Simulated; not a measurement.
`[F][In]([Cl])[O][SiH3]` + H–F → `[F][In]([F])[O][SiH3]` + HCl at 400 K and 1 bar (ligand exchange at the In–Cl bond).

Computed with an electronic-structure code on PBE0-D4/def2-TZVP structures; ΔE is electronic, products minus reactants. CBS: MP2 limit from def2 TZ/QZ plus the TZ coupled-cluster correction, frozen cores. This one scheme is used for every species. def2 core potentials past Kr. For In outer-core shells are correlated without core-valence functions, which leaves a few kJ/mol of doubt a bond. Each species was taken in one conformer, which may not be the lowest.

```csv
species,CCSD(T)/CBS energy (Eh),H − E (kJ/mol),S (J/(mol·K))
`[F][In]([Cl])[O][SiH3]`,-1115.57293,120.5,446.3
H–F,-100.39570,36.5,182.2
`[F][In]([F])[O][SiH3]`,-755.56161,121.3,437.9
HCl,-460.38127,29.6,195.4
```

H − E and S are ideal-gas, rigid-rotor, harmonic terms from PBE0-D4/def2-TZVP, for one conformer and one mirror image of each species. 1 Eh = 2625.50 kJ/mol, R = 8.31446 J/(mol·K).

Task: By hand: ΔE, ΔH, ΔS and ΔG.

Result: ΔE = (-755.56161) + (-460.38127) − (-1115.57293) − (-100.39570) = 0.02575 Eh = 67.6 kJ/mol. Δ(H − E) = 121.3 + 29.6 − 120.5 − 36.5 = -6.1, so ΔH = 61.5 kJ/mol. ΔS = 437.9 + 195.4 − 446.3 − 182.2 = 4.8 J/(mol·K). ΔG = 61.5 − 400 × (4.8)/1000 = 59.6 kJ/mol.

Task: By hand: the equilibrium constant, and the temperature at which ΔG would vanish if ΔH and ΔS stayed fixed.

Result: log₁₀ K = −ΔG/(RT ln 10) = -7.8. ΔG = 0 at ΔH/ΔS = 12812 K, far beyond where these terms or the molecules hold.

The number of gas molecules stays the same, so ΔS is small and ΔH decides. A doubt of 5 kJ/mol in ΔE shifts log₁₀ K by 0.7 here. Other conformers and mirror images would add mixing entropy, several J/(mol·K) or more a flexible species. Modes under 60 cm⁻¹, often nearly free rotors, make the harmonic entropy too high. These are equilibria of isolated gas molecules and say nothing of rates. Largest T1 diagnostic: 0.017 (customary marks: 0.02 for closed shells, 0.045 for open ones).

Wall times of runs on species here (2 to 8 atoms): PBE0-D4/def2-TZVP relaxation (4 runs), 0.65 to 54 s each; PBE0-D4/def2-TZVP vibrational analysis (4 runs), 1.2 s to 2.3 min each. They ran on 2 to 4 threads of Arm Neoverse V2 (where recorded). Some hosts were shared, so the times are rough. The program was a development build.
